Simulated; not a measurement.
Results of a calculation; reference values are marked as such.
Rn I, configuration [Rn] (the NIST ground configuration).

Code: a radial shooting solver on a logarithmic mesh with Libxc functionals. Model: scalar-relativistic Kohn-Sham, PBE, spin-unpolarised, spherical densities, point nucleus.

Energy parts (eV):
total: -641007.67
kinetic: 735701.53
electron-nucleus: -1608890.73
Hartree: 243598.35
exchange-correlation: -11416.83

Orbitals (lengths in bohr, moments of r in powers of bohr; r(90%) holds 90 % of the orbital's charge):
| orbital | occ. | eigenvalue (eV) | <r^2> | r(90%) |
|---|---|---|---|---|
| 1s | 2 | -98652.83 | 0.0003147 | 0.0277 |
| 2s | 2 | -17963.99 | 0.004747 | 0.0985 |
| 2p | 6 | -15225.34 | 0.004119 | 0.0947 |
| 3s | 2 | -4405.658 | 0.03045 | 0.239 |
| 3p | 6 | -3631.638 | 0.03196 | 0.248 |
| 3d | 10 | -2891.992 | 0.02652 | 0.233 |
| 4s | 2 | -1050.330 | 0.1434 | 0.510 |
| 4p | 6 | -797.0273 | 0.1654 | 0.552 |
| 4d | 10 | -519.3245 | 0.1832 | 0.592 |
| 4f | 14 | -216.6633 | 0.1963 | 0.639 |
| 5s | 2 | -201.6459 | 0.6608 | 1.09 |
| 5p | 6 | -127.7809 | 0.8521 | 1.25 |
| 5d | 10 | -46.2660 | 1.327 | 1.59 |
| 6s | 2 | -21.8789 | 3.910 | 2.69 |
| 6p | 6 | -7.7153 | 7.055 | 3.70 |

The highest occupied level is 6p at -7.715 eV. Summed over all electrons, <r^2> = 76.27 bohr^2, which gives a Langevin (diamagnetic) susceptibility term of -60.4 x 10^-6 cm^3/mol. The density falls to 0.001 e/bohr^3 at r = 4.57 bohr.

Run time: the run behind this took 0.22 s (wall time) on one thread (processor not recorded).
